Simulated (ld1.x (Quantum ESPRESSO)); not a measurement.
# Building the TM potential for oxygen (O) (LDA (PZ), scalar-relativistic).

The input file (ld1.x (Quantum ESPRESSO) 7.5):

```
&input
   title='O', zed=8., rel=1, dft='PZ', iswitch=3,
   config='[He] 2s2 2p4 3d-2',
   nld=3, rlderiv=1.80, eminld=-4.0, emaxld=5.0, deld=0.02
 /
 &inputp
   pseudotype=2, tm=.true., lloc=-1, rcloc=1.10,
   nlcc=.false.,
   file_pseudopw='O.UPF', file_wfcaegen='ae.wfc', file_wfcncgen='nc.wfc', file_beta='beta', file_chi='chi'
 /
3
2S  1  0   2.00   0.00  0.65  0.65  0.0
2P  2  1   4.00   0.00  1.65  1.65  0.0
3D  3  2  -2.00   0.30  1.65  1.65  0.0
 &test
   configts(1)='2s2 2p4'
 /
```

Command:

```bash
ld1.x < O.in > O.out
```

Resulting log (shortened: banner, matrices, multipoles, cross overlaps and the repeated all-electron block are left out):

```
Program LD1 v.7.5
     --------------------------- All-electron run ----------------------------

     O
     scalar relativistic calculation

     atomic number is  8.00
     dft =PZ   lsd =0 sic =0 latt =0  beta=0.20 tr2=1.0E-14
     Exchange-correlation= PZ
                           (   1   1   0   0   0   0   0)
     mesh =1095 r(mesh) =  99.04343 a.u. xmin = -7.00 dx = 0.01250
     1 Ry =  13.60569312 eV, c = 137.03599908

     n l     nl                  e(Ry)          e(Ha)          e(eV)
     1 0     1S 1( 2.00)       -37.5495       -18.7748      -510.8874
     2 0     2S 1( 2.00)        -1.7458        -0.8729       -23.7531
     2 1     2P 1( 4.00)        -0.6761        -0.3380        -9.1985

     final scf error:  3.1E-15 reached in  28 iterations

     Etot =    -149.049789 Ry,     -74.524894 Ha,   -2027.925687 eV

     Ekin =     148.542013 Ry,      74.271007 Ha,    2021.017051 eV
     Encl =    -354.748318 Ry,    -177.374159 Ha,   -4826.596752 eV
     Eh   =      72.697341 Ry,      36.348671 Ha,     989.097716 eV
     Exc  =     -15.540825 Ry,      -7.770413 Ha,    -211.443701 eV

     normalization and overlap integrals

     s(1S/1S) =  1.000000  <r> =   0.2007  <r2> =    0.0544  r(max) =   0.1298
     s(2S/2S) =  1.000000  <r> =   1.1473  <r2> =    1.6045  r(max) =   0.8786
     s(2P/2P) =  1.000000  <r> =   1.2645  <r2> =    2.1318  r(max) =   0.8151

     ------------------------ End of All-electron run ------------------------

     --------------------- Generating NC pseudopotential ---------------------

      Generating local potential from pseudized AE potential:
      Matching radius rcloc =   1.1000

      Local pseudo, rcloc= 1.100 Estimated cut-off energy=    20.22 Ry

      Wfc   2S  rcut= 0.651  Using Troullier-Martins method

      Wfc   2P  rcut= 1.641  Using Troullier-Martins method

      Wfc   3D  rcut= 1.641  Using Troullier-Martins method

     ------------------- End of pseudopotential generation -------------------

     Computing logarithmic derivative in   1.80278
     Computing logarithmic derivative in   1.80278
     Computing the partial wave expansion
     R is outside the sphere for l=    0 j= 0.00
     R is outside the sphere for l=    1 j= 0.00
     R is outside the sphere for l=    2 j= 0.00

     ---------------------- Testing the pseudopotential ----------------------

     O
     scalar relativistic calculation

     atomic number is  8.00   valence charge is  6.00
     dft =PZ   lsd =0 sic =0 latt =0  beta=0.20 tr2=1.0E-14
     mesh =1095 r(mesh) =  99.04343 xmin = -7.00 dx = 0.01250

     n l     nl             e AE (Ry)        e PS (Ry)    De AE-PS (Ry)
     1 0     2S   1( 2.00)       -1.74582       -1.74583        0.00001
     2 1     2P   1( 4.00)       -0.67608       -0.67608        0.00000

     eps = 2.9E-16  iter =  6

     Etot =    -149.049789 Ry,     -74.524894 Ha,   -2027.925687 eV
     Etotps =   -31.130220 Ry,     -15.565110 Ha,    -423.548215 eV

     Ekin =      20.315524 Ry,      10.157762 Ha,     276.406784 eV
     Encl =     -69.462752 Ry,     -34.731376 Ha,    -945.088886 eV
     Ehrt =      26.873986 Ry,      13.436993 Ha,     365.639210 eV
     Ecxc =      -6.250328 Ry,      -3.125164 Ha,     -85.040045 eV
     Epseu=      -2.606650 Ry,      -1.303325 Ha,     -35.465278 eV

     ---------------------- End of pseudopotential test ----------------------
```

Generation and configuration tests took about 1.2 s on one core of a shared server CPU.

Transferability test of the new file with ld1.x, input:

```
&input
   title='O', zed=8., rel=1, dft='PZ', iswitch=2,
   config='[He] 2s2 2p4 3d-2'
 /
 &test
   file_pseudo='O.UPF', nconf=10,
   configts(1)='2s2 2p4',
   configts(2)='2s2 2p3',
   configts(3)='2s2 2p2',
   configts(4)='2s2 2p1',
   configts(5)='2s1 2p4',
   configts(6)='2s2 2p0',
   configts(7)='2s0 2p6',
   configts(8)='2s2 2p3.5',
   configts(9)='2s2 2p4', lsdts(9)=1,
   configts(10)='2s2 2p3', lsdts(10)=1
 /
```

```bash
ld1.x < O.test.in > O.test.out
```

Pseudopotential blocks of its output, shortened (energy terms left out):

```
     ---------------------- Testing the pseudopotential ----------------------

     n l     nl             e AE (Ry)        e PS (Ry)    De AE-PS (Ry)
     1 0     2S   1( 2.00)       -1.74582       -1.74583        0.00001
     2 1     2P   1( 4.00)       -0.67608       -0.67608        0.00000

     eps = 1.2E-16  iter =  6

     Etot =    -149.049789 Ry,     -74.524894 Ha,   -2027.925687 eV
     Etotps =   -31.130220 Ry,     -15.565110 Ha,    -423.548216 eV

     ---------------------- End of pseudopotential test ----------------------

          ---------------------- Testing the pseudopotential ----------------------

     n l     nl             e AE (Ry)        e PS (Ry)    De AE-PS (Ry)
     1 0     2S   1( 2.00)       -2.89559       -2.89735        0.00176
     2 1     2P   1( 3.00)       -1.80713       -1.80106       -0.00607  !

     eps = 1.8E-15  iter =  7

     Etot =    -147.830923 Ry,     -73.915462 Ha,   -2011.342178 eV
     Etotps =   -29.913261 Ry,     -14.956630 Ha,    -406.990643 eV
     dEtot_ae =       1.218865 Ry
     dEtot_ps =       1.216959 Ry,   Delta E=       0.001906 Ry

     ---------------------- End of pseudopotential test ----------------------

          ---------------------- Testing the pseudopotential ----------------------

     n l     nl             e AE (Ry)        e PS (Ry)    De AE-PS (Ry)
     1 0     2S   1( 2.00)       -4.26417       -4.25796       -0.00621  !
     2 1     2P   1( 2.00)       -3.18620       -3.15270       -0.03350  !

     eps = 2.0E-17  iter =  7

     Etot =    -145.353407 Ry,     -72.676704 Ha,   -1977.633852 eV
     Etotps =   -27.452903 Ry,     -13.726452 Ha,    -373.515775 eV
     dEtot_ae =       3.696382 Ry
     dEtot_ps =       3.677317 Ry,   Delta E=       0.019065 Ry

     ---------------------- End of pseudopotential test ----------------------

          ---------------------- Testing the pseudopotential ----------------------

     n l     nl             e AE (Ry)        e PS (Ry)    De AE-PS (Ry)
     1 0     2S   1( 2.00)       -5.81386       -5.77722       -0.03664  !
     2 1     2P   1( 1.00)       -4.78017       -4.67870       -0.10147  !

     eps = 4.1E-15  iter =  7

     Etot =    -141.387157 Ry,     -70.693579 Ha,   -1923.670271 eV
     Etotps =   -23.549796 Ry,     -11.774898 Ha,    -320.411291 eV
     dEtot_ae =       7.662632 Ry
     dEtot_ps =       7.580424 Ry,   Delta E=       0.082208 Ry

     ---------------------- End of pseudopotential test ----------------------

          ---------------------- Testing the pseudopotential ----------------------

     n l     nl             e AE (Ry)        e PS (Ry)    De AE-PS (Ry)
     1 0     2S   1( 1.00)       -2.90595       -2.91461        0.00866  !
     2 1     2P   1( 4.00)       -1.81320       -1.81851        0.00530  !

     eps = 9.8E-15  iter =  7

     Etot =    -146.740321 Ry,     -73.370161 Ha,   -1996.503783 eV
     Etotps =   -28.817067 Ry,     -14.408533 Ha,    -392.076164 eV
     dEtot_ae =       2.309467 Ry
     dEtot_ps =       2.313153 Ry,   Delta E=      -0.003686 Ry

     ---------------------- End of pseudopotential test ----------------------

          ---------------------- Testing the pseudopotential ----------------------

     n l     nl             e AE (Ry)        e PS (Ry)    De AE-PS (Ry)
     1 0     2S   1( 2.00)       -7.51559       -7.41063       -0.10497  !
     2 1     2P   1( 0.00)       -6.56055       -6.32973       -0.23082  !

     eps = 7.7E-17  iter =  7

     Etot =    -135.731038 Ry,     -67.865519 Ha,   -1846.714846 eV
     Etotps =   -18.053657 Ry,      -9.026829 Ha,    -245.632523 eV
     dEtot_ae =      13.318751 Ry
     dEtot_ps =      13.076562 Ry,   Delta E=       0.242189 Ry

     ---------------------- End of pseudopotential test ----------------------

          ---------------------- Testing the pseudopotential ----------------------

     n l     nl             e AE (Ry)        e PS (Ry)    De AE-PS (Ry)
     1 0     2S   1( 0.00)       -1.81159       -1.81165        0.00006
     2 1     2P   1( 6.00)       -0.73313       -0.73901        0.00587  !

     eps = 8.1E-18  iter =  9

     Etot =    -146.901590 Ry,     -73.450795 Ha,   -1998.697947 eV
     Etotps =   -28.987623 Ry,     -14.493811 Ha,    -394.396702 eV
     dEtot_ae =       2.148199 Ry
     dEtot_ps =       2.142597 Ry,   Delta E=       0.005602 Ry

     ---------------------- End of pseudopotential test ----------------------

          ---------------------- Testing the pseudopotential ----------------------

     n l     nl             e AE (Ry)        e PS (Ry)    De AE-PS (Ry)
     1 0     2S   1( 2.00)       -2.28990       -2.29131        0.00141
     2 1     2P   1( 3.50)       -1.20764       -1.20620       -0.00143

     eps = 3.0E-15  iter = 10

     Etot =    -148.581903 Ry,     -74.290952 Ha,   -2021.559778 eV
     Etotps =   -30.662576 Ry,     -15.331288 Ha,    -417.185601 eV
     dEtot_ae =       0.467886 Ry
     dEtot_ps =       0.467644 Ry,   Delta E=       0.000242 Ry

     ---------------------- End of pseudopotential test ----------------------

          ---------------------- Testing the pseudopotential ----------------------

     n l     nl             e AE (Ry)        e PS (Ry)    De AE-PS (Ry)
     1 0     2S   1( 1.00)       -1.82991       -1.83763        0.00772  !
     2 1     2P   1( 3.00)       -0.75735       -0.76225        0.00490
     1 0     2S   2( 1.00)       -1.61232       -1.60097       -0.01135  !
     2 1     2P   2( 1.00)       -0.54973       -0.54283       -0.00690  !

     eps = 1.0E-14  iter = 15

     Etot =    -149.153353 Ry,     -74.576676 Ha,   -2029.334747 eV
     Etotps =   -31.239552 Ry,     -15.619776 Ha,    -425.035754 eV
     dEtot_ae =      -0.103564 Ry
     dEtot_ps =      -0.109332 Ry,   Delta E=       0.005768 Ry

     ---------------------- End of pseudopotential test ----------------------

          ---------------------- Testing the pseudopotential ----------------------

     n l     nl             e AE (Ry)        e PS (Ry)    De AE-PS (Ry)
     1 0     2S   1( 1.00)       -3.02385       -3.03839        0.01455  !
     2 1     2P   1( 3.00)       -1.93787       -1.94014        0.00228
     1 0     2S   2( 1.00)       -2.62560       -2.60125       -0.02434  !
     2 1     2P   2( 0.00)       -1.53581       -1.51271       -0.02311  !

     eps = 9.5E-15  iter =  9

     Etot =    -148.125761 Ry,     -74.062881 Ha,   -2015.353650 eV
     Etotps =   -30.224944 Ry,     -15.112472 Ha,    -411.231318 eV
     dEtot_ae =       0.924028 Ry
     dEtot_ps =       0.905275 Ry,   Delta E=       0.018752 Ry

     ---------------------- End of pseudopotential test ----------------------
```
